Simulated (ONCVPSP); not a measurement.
# How hard is this neptunium ONCV potential?

| Quantity | Value |
| --- | --- |
| Element | Np |
| Generator | ONCVPSP 4.0.1 |
| Type | optimised norm-conserving Vanderbilt (ONCV) |
| Functional | LDA (Perdew-Wang 92) |
| Relativity | scalar-relativistic |
| Frozen core | [Xe] 4f14 5d10 |
| Valence charge | 15 |
| Reference configuration | 5f5 6s2 6p6 7s2 |
| Partial waves | 6s+7s: rc 2.10 bohr, ncon 4, nbas 7, qcut 4.5 1/bohr, 3 projectors, debl 4 Ha; 6p: rc 2.95 bohr, ncon 5, nbas 9, qcut 5.9 1/bohr, 2 projectors, debl 1.9 Ha; d scattering state at 0.06 Ha: rc 3.15 bohr, ncon 3, nbas 6, qcut 3.3 1/bohr, 2 projectors, debl 2.3 Ha; 5f: rc 1.60 bohr, ncon 3, nbas 7, qcut 8.8 1/bohr, 2 projectors, debl 0.6 Ha |
| Local potential | polynomial inside 1.50 bohr (lpopt 5, dvloc0 1 Ha) |
| Core correction | Teter function, fcfact 3.75, rcfact 1.4 |

In the d channel the program set the typed energies aside and used 0.050, 2.350 Ha.

Question: For each optimised wave give the share of its norm inside rc, the residual kinetic energy above qcut (Ha) and the cutoffs (Ha) for errors of 10, 1, 0.1 and 0.01 mHa per electron.

Answer:

```tsv
wave	norm inside rc	residual KE	10 mHa	1 mHa	0.1 mHa	0.01 mHa
6s	0.913	7.1e-04	7.2	9.7	25.3	31.8
7s	0.049	3.4e-04	5.5	8.8	15.6	31.4
s projector 3	0.129	2.0e-02	11.0	22.3	41.6	48.6
6p	0.950	2.8e-08	3.8	9.2	11.9	13.8
p projector 2	0.268	1.4e-07	4.2	10.3	12.7	14.6
d projector 1	0.077	1.5e-05	2.1	3.5	4.7	6.0
d projector 2	0.217	2.0e-03	4.9	5.9	15.2	18.9
5f	0.649	1.3e-04	29.5	34.4	40.3	120.6
f projector 2	0.080	3.5e-05	25.7	32.1	36.8	49.3
```

The occupied waves need 34 Ha and 40 Ha for 1 and 0.1 mHa. Note: no bound ghost flagged; GHOST(+) flagged for p at 99.9 eV, s at 140.2 eV, d at 189.0 eV. 4 of 4 tests not solved or not reliable.

The ONCVPSP run behind this took 3.9 s of wall time on one thread (processor not recorded).
